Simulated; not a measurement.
Geometry optimisation, DFT PBE, scalar-relativistic, plane waves, PAW.

Input:

```yaml
crystal:
  lattice:
    - [4.58, 0.0, 0.0]
    - [3.435, 5.949595, 0.0]
    - [0.0, 0.0, 17.382645]
  atoms:
    - { symbol: Be, position: [-0.1666667, 0.2222222, 0.0575286] }
    - { symbol: Be, position: [0.3333333, 0.2222222, 0.0575286] }
    - { symbol: Be, position: [-0.1666667, 0.5555556, 0.0575286] }
    - { symbol: Be, position: [0.3333333, 0.5555556, 0.0575286] }
    - { symbol: Be, position: [-0.1666667, 0.8888889, 0.0575286] }
    - { symbol: Be, position: [0.3333333, 0.8888889, 0.0575286] }
    - { symbol: Be, position: [0.0, 0.0, 0.1607474] }
    - { symbol: Be, position: [0.5, 0.0, 0.1607474] }
    - { symbol: Be, position: [0.0, 0.3333333, 0.1607474] }
    - { symbol: Be, position: [0.5, 0.3333333, 0.1607474] }
    - { symbol: Be, position: [0.0, 0.6666667, 0.1607474] }
    - { symbol: Be, position: [0.5, 0.6666667, 0.1607474] }
    - { symbol: Be, position: [-0.1666667, 0.2222222, 0.2639662] }
    - { symbol: Be, position: [0.3333333, 0.2222222, 0.2639662] }
    - { symbol: Be, position: [-0.1666667, 0.5555556, 0.2639662] }
    - { symbol: Be, position: [0.3333333, 0.5555556, 0.2639662] }
    - { symbol: Be, position: [-0.1666667, 0.8888889, 0.2639662] }
    - { symbol: Be, position: [0.3333333, 0.8888889, 0.2639662] }
    - { symbol: Be, position: [0.0, 0.0, 0.3671849] }
    - { symbol: Be, position: [0.5, 0.0, 0.3671849] }
    - { symbol: Be, position: [0.0, 0.3333333, 0.3671849] }
    - { symbol: Be, position: [0.5, 0.3333333, 0.3671849] }
    - { symbol: Be, position: [0.0, 0.6666667, 0.3671849] }
    - { symbol: Be, position: [0.5, 0.6666667, 0.3671849] }
    - { symbol: Na, position: [0.7945018, 0.2215132, 0.5064042] }
basis:
  ecutwfc: 420.0
kpoints:
  mp_grid: { grid: [4, 3, 1] }
hamiltonian:
  xc: pbe
scf:
  occupations: { method: gaussian, width: 0.05 }
  lower_state_search: "off"
relax:
  f_tol: 0.03
  max_steps: 60
  adjacent_minimum: "off"
  constraints: [{ sites: [0, 1, 2, 3, 4, 5] }]
```

Run as:

```bash
$ dft run input.yaml --threads 1 --pin off --max-ram 3072MiB --backend cpu --events-out ev --progress --plain --runs-dir out
```

Problem. Where does it end, and by what steps?

Solution. The forces met the threshold. Limits of this set-up: coarse k mesh, thin slab, slab without dipole correction. After 2 steps the energy has fallen by 0.053 eV; Be20 moved furthest, 0.12 Å.

| step | energy less start (eV) | largest force component (eV/Å) | accepted |
| --- | --- | --- | --- |
| 0 | 0.0000 | 0.276 | yes |
| 1 | -0.0403 | 0.096 | yes |
| 2 | -0.0529 | 0.020 | yes |

```xyz
25
Lattice="4.5800 0.0000 0.0000 3.4350 5.9496 0.0000 0.0000 0.0000 17.3826" Properties=species:S:1:pos:R:3
Be 0.000 1.322 1.000
Be 2.290 1.322 1.000
Be 1.145 3.305 1.000
Be 3.435 3.305 1.000
Be 2.290 5.289 1.000
Be 4.580 5.289 1.000
Be 0.001 -0.020 2.834
Be 2.291 -0.019 2.839
Be 1.146 1.965 2.836
Be 3.436 1.965 2.834
Be 2.291 3.947 2.841
Be 4.582 3.946 2.841
Be 0.008 1.324 4.626
Be 2.296 1.314 4.635
Be 1.154 3.308 4.648
Be 3.443 3.317 4.646
Be 2.292 5.288 4.643
Be 4.593 5.287 4.648
Be 0.003 -0.019 6.414
Be 2.295 -0.003 6.498
Be 1.155 1.977 6.434
Be 3.428 1.985 6.402
Be 2.292 3.962 6.493
Be 4.584 3.949 6.494
Na 4.418 1.301 8.794
```

The run took 27 s on 1 thread of Arm Neoverse V2, with other jobs on the host, peak memory 0.58 GiB.
